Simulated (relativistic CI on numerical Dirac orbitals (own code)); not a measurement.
Calculated at this level of theory: Dirac-Coulomb-Breit CI, KLI orbitals optimised for each configuration, QED by a radiative potential, unscaled Slater integrals (own radial code, finite nucleus).

The strongest absorption lines from the ground level of an ion, among the configurations computed and to levels below about 370 eV (vacuum wavelength in Å, gf): 39.750 (6.5), 40.366 (0.32), 41.439 (0.19), 50.003 (0.72).

Task: Which ion is it?
A. Ts XLVIII
B. Ts XLIV
C. Ts XLVI
D. Nh XLII

Result: C. Ts XLVI has 72 electrons and the ground level 5s2 5p6 5d4 3P_0; the strongest line goes to 5s2 5p6 5d3 5f 3D°_1. The pattern of lines fixes the number of electrons, and along that sequence the line energies rise steadily with the charge (about as its square where n changes within one kind of shell, about linearly where n is kept but much faster in heavy ions where fine structure, which grows about as Z⁴, sets the gap, and irregularly where shells cross), which fixes Z. Configurations outside the model, such as inner-shell arrays, can give stronger lines. At this charge energies of transitions that change n are usually good to better than 1 %, and those within a shell (Δn = 0) to a few per cent.

LS names give the leading component of a level, which can be under half, so a name can repeat, a term be missing and a line seem to break the LS rules.

Time and hardware: the calculation behind this needed 3 s of wall time on one thread of Arm Neoverse N1. The host was shared, so the time is rough.
